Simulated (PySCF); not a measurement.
Isomers of C3H5ClOSi and their computed core-level spectra.

Computed with PySCF 2.14.0, delta-SCF UKS SCAN, pcX-2 on the ionised atom, pcseg-1 elsewhere, spin-free X2C. Geometries: GFN2-xTB; isolated species, one conformer each.

Line lists (1s up to Mg, 2p3/2 beyond; areas count atoms within a level, one atom standing for each set equivalent by bonding):
1. C 1s: 290.93 (area 1), 291.46 (area 1), 294.68 (area 1) eV; O 1s: 538.22 eV; Si 2p3/2: 107.29 eV; Cl 2p3/2: 206.00 eV
2. C 1s: 290.38 (area 1), 291.80 (area 1), 292.24 (area 1) eV; O 1s: 538.68 eV; Si 2p3/2: 107.77 eV; Cl 2p3/2: 205.44 eV
3. C 1s: 291.07 (area 1), 292.66 (area 1), 292.83 (area 1) eV; O 1s: 537.33 eV; Si 2p3/2: 106.79 eV; Cl 2p3/2: 207.03 eV

Structures:
A. `O=C(Cl)/C=C/[SiH3]`
B. `Cl/C=C\C([SiH3])=O`
C. `Cl[C@@H]1C=CO[SiH2]1`

Task: Which list belongs to which compound?

Result: 
- 1 = A: another candidate has the same counts of sites, so positions decide. C 1s: 290.93 alkene CH carbon, 291.46 alkene CH carbon, 294.68 acyl halide carbon; O 1s: 538.22 carbonyl oxygen; Si 2p3/2: 107.29 SiH3 silicon; Cl 2p3/2: 206.00 chlorine bonded to C.
- 2 = C: another candidate has the same counts of sites, so positions decide. C 1s: 290.38 alkene CH carbon, 291.80 sp3 C–Cl carbon, 292.24 vinylic carbon bearing oxygen; O 1s: 538.68 silyl ether oxygen; Si 2p3/2: 107.77 oxygen-bound silicon; Cl 2p3/2: 205.44 alkyl chlorine.
- 3 = B: another candidate has the same counts of sites, so positions decide. C 1s: 291.07 alkene CH carbon, 292.66 vinylic C–Cl carbon, 292.83 carbonyl carbon; O 1s: 537.33 carbonyl oxygen; Si 2p3/2: 106.79 SiH3 silicon; Cl 2p3/2: 207.03 vinyl chlorine.

For 2p shells one spin-free hole was relaxed; a mean-field spin–orbit operator and the ground-state splitting of the three 2p orbitals were then diagonalised within the shell. The shell's mean is (2 × 2p3/2 + 2p1/2)/3, and the degeneracies 2j + 1 give areas of 2:1.

Cost: 3 timed runs behind this (inputs of 11 atoms) needed 70 s to 3 min of wall time each, on one thread of Arm Neoverse V1 or Intel Xeon at 2.5 GHz (where recorded). Some hosts were shared with other jobs, which can slow a run.
